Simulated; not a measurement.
C7H5F3O2OsP²⁺, that is [OsCp(CO)2(PF3)]+ with one electron fewer. Charge 2, multiplicity 2. Geometry PBE-D4/def2-SVP, that of the charge +1 singlet; atoms count from 1.

```xyz
19

Os   -0.3989   -0.0628   -0.2849
C     1.8098   -0.1513    0.3322
C     1.4518   -1.4185   -0.2287
C     0.4210   -2.0076    0.5886
C     0.1669   -1.1002    1.6839
C     1.0102    0.0432    1.5275
H     2.5817    0.5303   -0.0476
H     1.8851   -1.8641   -1.1344
H    -0.0370   -2.9940    0.4438
H    -0.5510   -1.2615    2.4992
H     1.0686    0.8987    2.2132
C    -2.2860   -0.1878    0.0514
O    -3.4018   -0.3153    0.3101
C    -0.6973   -0.3640   -2.1582
O    -0.8237   -0.5973   -3.2795
P    -0.5369    2.1703   -0.5741
F    -0.9991    3.0284    0.6781
F    -1.4898    2.7480   -1.6988
F     0.8266    2.9056   -0.9219
```

In the def2 sets Os takes a core potential; there is no spin–orbit coupling.

(1) Estimate the Mulliken populations from the PBE0/def2-SVP orbitals of the program.

(2) Where does the spin sit?

(3) And the Mayer bond orders between heavy atoms (over 0.3)?

## Answers

(1) 
```csv
atom,charge (e),spin (α − β),d electrons
Os1,-0.08,0.41,7.08
C2,0.07,0.11,–
C3,0.01,-0.07,–
C4,0.03,0.32,–
C5,0.03,-0.07,–
C6,0.05,0.09,–
H7,0.18,-0.01,–
H8,0.18,0.00,–
H9,0.18,-0.01,–
H10,0.17,0.00,–
H11,0.17,0.00,–
C12,0.14,-0.02,–
O13,0.09,0.08,–
C14,0.13,-0.03,–
O15,0.09,0.10,–
P16,1.21,0.06,–
F17,-0.22,0.01,–
F18,-0.21,0.02,–
F19,-0.22,0.01,–
```
Mulliken values depend strongly on the basis.

(2) Summed by element: Os 0.41, C 0.34, H -0.02, O 0.18, P 0.06, F 0.03, of 1 unpaired in all. Largest on single atoms: Os1 0.41, C4 0.32, C2 0.11.

(3) Os1–C2 0.40 (2.30 Å); Os1–C3 0.36 (2.29 Å); Os1–C4 0.34 (2.28 Å); Os1–C5 0.35 (2.30 Å); Os1–C6 0.41 (2.30 Å); Os1–C12 0.81 (1.92 Å); Os1–C14 0.80 (1.92 Å); Os1–P16 0.88 (2.26 Å); C2–C3 1.13 (1.43 Å); C2–C6 1.01 (1.45 Å); C3–C4 1.07 (1.44 Å); C4–C5 1.07 (1.44 Å); C5–C6 1.12 (1.43 Å); C12–O13 2.52 (1.15 Å); C14–O15 2.52 (1.15 Å); P16–F17 1.07 (1.59 Å); P16–F18 1.08 (1.58 Å); P16–F19 1.07 (1.59 Å).
